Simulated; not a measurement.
Problem. The seaborgium ion Sg7+, configuration [Rn] 5f12.5 6f0.5 (fractional occupations, a model configuration). Method: Dirac Kohn-Sham, PBE, spin-unpolarised, spherical densities, point nucleus; open shells fill j = l - 1/2 first; computed with a radial shooting solver on a logarithmic mesh with Libxc functionals. Some entries of the table are withheld. Estimate them.

orbital,occ.,eigenvalue (hartree),<r> (bohr),r(max) (bohr)
1s1/2,2,-6101.871,0.01081,0.006024
2s1/2,2,-1210.378,0.04451,0.03827
2p1/2,2,-1170.891,0.03519,(1)
2p3/2,4,-877.0321,0.04757,(2)
3s1/2,2,-321.5148,0.1172,0.1094
3p1/2,2,-303.8856,0.1092,0.1004
3p3/2,4,-233.6988,0.1313,0.1218
3d3/2,4,-208.0433,0.1122,0.09256
3d5/2,6,-195.3022,0.1184,0.09794
4s1/2,2,-91.33407,0.2521,0.2425
4p1/2,2,-83.14025,(3),0.2376
4p3/2,4,-63.59032,(4),0.2774
4d3/2,4,-51.32906,0.2820,0.2636
4d5/2,6,-48.01075,0.2933,0.2741
4f5/2,6,-31.87134,0.2737,0.2262
4f7/2,8,-30.91892,0.2790,0.2307
5s1/2,2,-24.89819,0.5050,0.4876
5p1/2,2,-21.41640,0.5172,0.4954
5p3/2,4,-16.06999,0.6004,0.5722
5d3/2,4,-11.13183,0.6439,0.5975
5d5/2,6,-10.35257,0.6701,0.6202
6s1/2,2,-6.75027,(5),0.9870
6p1/2,2,-5.57805,1.131,(6)
5f5/2,6,-4.68214,0.8178,(7)
5f7/2,6.5,-4.53626,0.8363,(8)
6p3/2,4,-4.50240,1.328,(9)
6f5/2,0.5,(10),2.433,2.214
6f7/2,0,(11),2.462,2.247

Solution. 
(1) 2p1/2 r(max) (bohr): 0.02593
(2) 2p3/2 r(max) (bohr): 0.03693
(3) 4p1/2 <r> (bohr): 0.2487
(4) 4p3/2 <r> (bohr): 0.2898
(5) 6s1/2 <r> (bohr): 1.051
(6) 6p1/2 r(max) (bohr): 1.048
(7) 5f5/2 r(max) (bohr): 0.6911
(8) 5f7/2 r(max) (bohr): 0.7046
(9) 6p3/2 r(max) (bohr): 1.229
(10) 6f5/2 eigenvalue (hartree): -1.73508
(11) 6f7/2 eigenvalue (hartree): -1.71928

Time and hardware: the run behind this took 0.24 s (wall time) on one thread (processor not recorded).
